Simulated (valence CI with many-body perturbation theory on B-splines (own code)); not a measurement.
## Cn⁸⁰⁺: key properties

Method: relativistic CI+MBPT: four valence electrons over a frozen Dirac-Fock core [Ar] 3d10, radial functions for each j: 9 s, 9 p, 8 d, 6 f, 3 g, 1 h, with the one-electron correlation potential Σ1, the two-electron term Σ2, the three-electron term Σ3, Breit, model QED; selected CI, second order for the rest, scaled by the run's own slope (own B-spline code, finite nucleus).

The last digits are not significant, and no measured levels were compared; by estimate large intervals hold to a few tenths of a per cent, small ones and those within an open d or f shell to about a per cent. The start configuration was taken from a lighter ion of the sequence.

Levels are named by their leading jj configuration (3d3/2^4 stands for four electrons in 3d with j = 3/2), which in mixed levels can hold well under half, so a name can repeat and another be missing.

Rates and lifetimes use the calculated energies. Strong lines usually hold to 10 to 20 %, long lifetimes can be off by a factor of two.

Problem. What is the ground level?

Solution. (4s^2 4p1/2^2) J=0, composition 67 % 4s²4p² ³P + 33 % 4s²4p² ¹S.

Problem. What is the ionisation energy?

Solution. 7650 eV.

Problem. How well does LS coupling describe the low levels?

Solution. Among the lowest 20 levels the leading LS term, summed over configurations, holds 54 % on average. For single configurations the figures are 53 % in LS and 99 % in jj coupling. Terms mix most in the J = 2 level at 121.54 Ry, where the leading one holds 26 %.

Problem. What are the static dipole polarisabilities of the lowest levels?

Solution. (4s^2 4p1/2^2) J=0 0.00194 bohr³, of which the core gives 0.000272.

Problem. Where does the other parity begin?

Solution. At (4s 4p1/2^2 4p3/2) J=2, 85.10 Ry.

Problem. Name the longest-lived excited levels whose lifetime is computed, and their main decay.

Solution. (4s^2 4p1/2 4p3/2) J=2 at 70.14 Ry lives 788 ps, mostly by E2 to (4s^2 4p1/2^2) J=0; (4s^2 4p1/2 4p3/2) J=1 at 69.64 Ry lives 223 ps, mostly by M1 to (4s^2 4p1/2^2) J=0.

Timing: the run behind this needed 38 s of wall time on one thread of Arm Neoverse V2. The host was shared with other jobs, which can slow a run.
